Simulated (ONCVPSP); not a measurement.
fermium (Fm): excitation energies, all-electron against ONCV

fermium (Fm), optimised norm-conserving Vanderbilt (ONCV), made with ONCVPSP 4.0.1 (LDA (Perdew-Wang 92), fully relativistic). Core [Xe] 4f14 5d10, reference 5f12 6s2 6p6 7s1 7p1. Waves: 6s+7s: rc 2.15 bohr, ncon 4, nbas 9, qcut 5.6 1/bohr, 2 projectors; 6p+7p: rc 2.50 bohr, ncon 4, nbas 8, qcut 5.9 1/bohr, 2 projectors; d scattering state at 0.21 Ha: rc 2.60 bohr, ncon 3, nbas 6, qcut 3.4 1/bohr, 2 projectors, debl 1.2 Ha; 5f: rc 1.10 bohr, ncon 4, nbas 9, qcut 16.5 1/bohr, 2 projectors, debl 3.7 Ha. Local part: polynomial inside 0.70 bohr (lpopt 5, dvloc0 6 Ha). Core correction: Teter function, fcfact 1.5, rcfact 1.15.

Open shells are filled in proportion to 2j + 1.

In the d channel the program set the typed energies aside and used 0.050, 1.250 Ha (j = l + 1/2; the other j can differ).

Energies are relative to the spin-unpolarised reference configuration 5f12 6s2 6p6 7s1 7p1; without spin polarisation the order of configurations can differ from experiment.

```tsv
valence configuration	charge	ΔE all-electron (eV)	error AE − PS (meV)
5f12 6s2 6p6 7s2 7p0	0	-3.457	-0.4
5f12 6s2 6p6 7s0 7p0	+2	16.485	+1.0
```

What are ΔE and the potential's error for 5f12 6s2 6p6 7s1 7p0?

ΔE = 3.571 eV all-electron; the error (AE − PS) is +0.1 meV.

What are ΔE and the potential's error for 5f13 6s2 6p6 7s0 7p0?

ΔE = 3.415 eV all-electron; the error (AE − PS) is +19 meV.

Note: ghosts flagged at negative energy: s at -792.7 eV, p3/2 at -480.7 eV, d5/2 at -104.8 eV, p1/2 at -378.1 eV, d3/2 at -647.1 eV; GHOST(+) flagged for s at 22.1 eV, d3/2 at 107.3 eV. A true bound ghost makes a file unfit for plane-wave use.

The ONCVPSP run behind this needed 9 s (wall time) on one thread (processor not recorded).
